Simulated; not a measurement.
BFH4O (SMILES BF.O) moved off its minimum; all values from the program, cores frozen in correlated methods.
(charge 0, multiplicity 1)
```xyz
7

B     -0.77273     0.17734     0.18955
H     -0.90940     0.35690     1.41831
H     -1.64094    -0.10165    -0.61291
F      0.16734     1.30750    -0.42743
O      0.31234    -1.19236     0.19538
H      1.05172    -0.98883     0.71066
H      0.64267    -1.41666    -0.61921
```

| level | largest force (eV/Å) | on atom | rms difference from CCSD(T)/cc-pVTZ (eV/Å) | dipole (D) |
|---|---|---|---|---|
| HF/def2-TZVPP | 4.29 | F4 | 0.471 | 4.76 |
| PBE/def2-TZVPP | 4.21 | O5 | 0.243 | 4.60 |
| r2SCAN/def2-TZVPP | 3.75 | O5 | 0.093 | 4.67 |
| B3LYP/def2-TZVPP | 3.70 | H7 | 0.127 | 4.65 |
| wB97M-V/def2-TZVPP | 3.71 | F4 | 0.100 | 4.67 |
| MP2/cc-pVTZ | 3.88 | O5 | 0.040 | 4.65 |
| CCSD(T)/cc-pVTZ | 3.91 | F4 | 0.000 | 4.64 |

The differences count from one level among others, with limits of its own. Forces at CCSD(T)/cc-pVTZ (eV/Å):

```tsv
atom	Fx	Fy	Fz
B1	2.235	2.765	-0.796
H2	-0.028	-0.304	-1.211
H3	0.384	-0.140	0.556
F4	-2.099	-2.930	1.519
O5	-3.296	0.683	1.826
H6	1.785	0.683	1.536
H7	1.018	-0.758	-3.430
```
